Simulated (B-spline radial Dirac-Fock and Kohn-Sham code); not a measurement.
The computed values come from an atomic code on a B-spline grid: multi-electron Dirac-Fock with separately optimised hole states, Breit and Lamb-shift corrections added in first order. Free atoms and ions in their tabulated ground configurations, energies from the vacuum level.

Task: Order these levels by binding energy, lowest first.
A. Pm³⁺ 4f
B. Hf²⁺ 4f5/2
C. Pb²⁺ 6s
D. Dy 5s
E. Rf³⁺ 7s
F. U²⁺ 6p1/2

Result: C (29.78 eV), E (30.54 eV), A (37.77 eV), B (38.75 eV), F (44.87 eV), D (57.09 eV).
